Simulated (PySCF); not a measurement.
Calculation: PBE-D3(BJ)/def2-TZVP // PBE-D3(BJ)/def2-SVP in PySCF. All species are isolated molecules in the gas phase. One relaxed conformer stands for a flexible species; it need not be the lowest. Excitations are Tamm–Dancoff values on a coarser integration grid. The basis has no diffuse functions, so Rydberg states are missing or too high.

Reference species: [B(F)3(O(CH3)2)] (neutral, multiplicity 1).

The T1 excitation (TDA) is 7.47 eV and the HOMO–LUMO gap comes out as 7.66 eV. The LUMO is -0.17 eV.

Changed species: [B(F)3(CH3OH)] (adduct with CH3OH; the reference has adduct with O(CH3)2).

Question: Predict the effect on the T1 excitation (TDA), HOMO–LUMO gap and LUMO.

Answer: the T1 excitation (TDA) falls by 0.08 eV, to 7.39 eV; the HOMO–LUMO gap decreases by 0.08 eV, to 7.58 eV; the LUMO decreases by 0.74 eV, to -0.91 eV.
